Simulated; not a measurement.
C₂H₅FSSi (`C=C(F)[SiH2]S`). The species carries charge 0 and has multiplicity 1.

```xyz
10

C    -0.3725    0.4551    1.7923
C    -0.3017   -0.2879    0.6998
F    -0.4157   -1.6335    0.8055
Si   -0.0586    0.3194   -1.0562
S     1.7594   -0.3995   -1.9098
H    -0.5222    0.0157    2.7724
H    -0.2778    1.5300    1.7150
H    -1.2204   -0.1144   -1.8707
H     0.0571    1.7955   -1.0174
H     1.3523   -1.6806   -1.9308
```

Question: List the harmonic frequencies (cm⁻¹, unscaled) at PBE0-D4/def2-TZVP. (Best estimate.)

Answer: The calculation gave: 58, 102, 167, 232, 372, 446, 506, 534, 645, 699, 761, 805, 859, 915, 919, 951, 1222, 1396, 1700, 2233, 2257, 2707, 3170, 3269.

Question: Is this a minimum?

Answer: Yes, all 24 modes are real.

Question: Give the ideal-gas thermochemistry at 298.15 K and 1 bar (rigid rotor, harmonic oscillator; point group C1, symmetry number 1).

Answer: Zero-point energy 161.0 kJ/mol; H(298) − E = 182.4 kJ/mol; entropy 353.9 J/(mol·K), of which translation 167.3, rotation 115.1, vibration 71.6; G(298) − E = 76.9 kJ/mol. Modes under 100 cm⁻¹ are hindered rotations or soft bends, so the harmonic entropy is rough.

Question: And at 400, 500, 600, 800 and 1000 K?

Answer: 
```
T (K)  H − E (kJ/mol)  S (J/mol/K)  G − E (kJ/mol)
  400           194.7        389.2            39.0
  500           208.5        420.1            -1.5
  600           223.8        447.9           -44.9
  800           257.3        496.0          -139.5
 1000           293.9        536.7          -242.8
```

Question: Rotational constants (cm⁻¹)?

Answer: 0.1884, 0.05646, 0.05024.

Wall-clock times of runs on this molecule (10 atoms): PBE0-D4/def2-TZVP relaxation, 11 s; PBE0-D4/def2-TZVP vibrational analysis, 54 s. They ran on 4 threads of AMD EPYC 9R45. The hosts were shared, so the times are rough. The program was a development build.
